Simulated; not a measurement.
Reactions of FH$_{2}$ISi, SMILES `F[SiH2]I`.

Program: an electronic-structure code. Geometries: PBE0-D4/def2-TZVP. ΔE: electronic, gas phase. CCSD(T)/CBS is the MP2 limit (def2-TZVPP, def2-QZVPP) plus CCSD(T) − MP2 in def2-TZVPP, frozen cores. This one scheme is used for every species. DFT in def2-TZVPP. B3LYP here is the variant with VWN-RPA as its local correlation; programs differ in this. No spin–orbit coupling; open shells (•) take unrestricted orbitals. Elements past krypton have def2 core potentials. For I outer-core shells are correlated without core-valence functions, which leaves a few kJ/mol of doubt a bond. Each species was taken in one conformer, which may not be the lowest.

```
                                                         reaction  CCSD(T)/CBS(def2) (eV)
                   `F[SiH2]I` + `[SiH3]P` → `F[SiH2]P[SiH3]` + HI                    0.63
                               `F[SiH2]I` + NH₃ → `N[SiH2]F` + HI                       ?
                              `F[SiH2]I` + HCl → `F[SiH2]Cl` + HI                       ?
                 `F[SiH2]I` + `C[SiH2]F` → `F[SiH2]C[SiH2]F` + HI                    0.80
`F[SiH2]I` + `F[SiH2][SiH](F)S` → `F[SiH](S)I` + `F[SiH2][SiH2]F`                    0.08
                                 `F[SiH2]I` + H₂ → `F[SiH3]` + HI                    0.72
                          `F[SiH2]I` + `[OH]`• → `F[SiH]I`• + H₂O                       ?
              `F[SiH2]I` + `C[SiH2]BO` → `OB[SiH2][SiH2]F` + `CI`                    1.28
                         `F[SiH2]I` + `C#CO` → `C#CO[SiH2]F` + HI                   -0.20
```

(1) Fill in the missing values. (An estimate is asked.)

Largest T1 diagnostic: 0.014, for `OB[SiH2][SiH2]F`.

Results:

(1) The calculation gave: `F[SiH2]I` + NH₃ → `N[SiH2]F` + HI: +0.17 eV; `F[SiH2]I` + HCl → `F[SiH2]Cl` + HI: -0.17 eV; `F[SiH2]I` + `[OH]`• → `F[SiH]I`• + H₂O: -1.26 eV.

Wall times of runs on species here (2 to 11 atoms): PBE0-D4/def2-TZVPP single point (23 runs), 0.05 to 11 s each on 2 to 4 threads; CCSD(T)/def2-QZVPP single point (13 runs), 0.15 to 63 s each on 2 to 4 threads, plus one NVIDIA H100 GPU for 4 of the runs; PBE0-D4/def2-TZVP relaxation (23 runs), 0.15 s to 2.6 min each on 2 to 4 threads; PBE0-D4/def2-TZVP vibrational analysis (21 runs), 0.15 s to 4.3 min each on 2 to 4 threads. They ran on various AMD EPYC, Arm Neoverse and Intel Xeon processors (where recorded). Some hosts and some GPUs were shared, so the times are rough. The program was a development build.
